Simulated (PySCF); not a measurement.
SMILES C=CCB(Cl)Cl (C3H5BCl2), singlet (B3LYP/def2-SVP optimised geometry):

```
11

B     -0.663    -0.322     0.000
C      0.910    -0.322     0.000
C      1.596     0.866     0.617
C      2.484     0.806     1.614
H      1.164    -0.372    -1.083
H      1.283    -1.268     0.426
H      1.322     1.846     0.208
H      2.787    -0.147     2.060
H      2.942     1.711     2.022
Cl    -1.596     1.173     0.000
Cl    -1.548    -1.846    -0.081
```

Level of theory: B3LYP/def2-TZVP run with PySCF.

What are the frontier orbital energies and the dipole moment?

HOMO-2 -9.03 eV, HOMO-1 -8.77 eV, HOMO -7.30 eV, LUMO -1.52 eV, LUMO+1 -0.15 eV; dipole moment 1.14 D.

On the same geometry PBE/def2-TZVP in PySCF gives HOMO-2 -7.89 eV, HOMO-1 -7.64 eV, HOMO -6.39 eV, LUMO -2.30 eV, LUMO+1 -0.93 eV; dipole moment 1.08 D.

Meta-Löwdin charges at B3LYP/def2-TZVP: B1 0.18, C2 -0.31, C3 -0.09, C4 -0.27, H5 0.15, H6 0.13, H7 0.11, H8 0.11, H9 0.12, Cl10 -0.06, Cl11 -0.07.
